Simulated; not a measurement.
Several settings on one geometry of AlMe2(SiH3) (C2H9AlSi) (that of the charge 0 singlet, PBE0-D4/def2-SVP). The program on 4 threads of Arm Neoverse V1 on a shared host; times are rough.

Cartesian coordinates in Å:
```
Al 0.087 0.176 -0.007
C 2.047 0.171 -0.025
H 2.481 1.168 -0.205
H 2.445 -0.521 -0.787
H 2.436 -0.189 0.945
C -0.902 1.868 0.000
H -0.692 2.435 -0.925
H -0.567 2.510 0.834
H -1.994 1.753 0.079
Si -1.117 -1.975 0.018
H -1.952 -2.134 1.258
H -0.207 -3.167 -0.044
H -2.066 -2.095 -1.141
```

Totals from different functionals, basis sets or treatments of relativity can't be compared as stabilities.

The 6-31G sets use Cartesian d functions. Correlated methods freeze 12 core orbitals.

Give the basis size and estimate the energy, ⟨S²⟩ and time of these runs.

| run | method | charge | state | further keys |
| --- | --- | --- | --- | --- |
| 1 | RKS PBE0-DH/def2-SVP | 0 | singlet | scf: {omitted_lower_state_checks: [starts]}; forces asked |
| 2 | RKS ωPBEh/def2-TZVP | 0 | singlet | final_grid: {core_spheres: 20, valence_spheres: 16, degree: 47}; scf: {omitted_lower_state_checks: [starts]} |
| 3 | RKS B2GP-PLYP/6-31++G** | 0 | singlet | scf: {omitted_lower_state_checks: [starts]} |


```
run  functions  energy (Eh)  ⟨S²⟩  wall time
  1        109    -612.9309     –      3.6 s
  2        190    -613.2910     –      3.4 s
  3        138    -613.0640     –      2.6 s
```
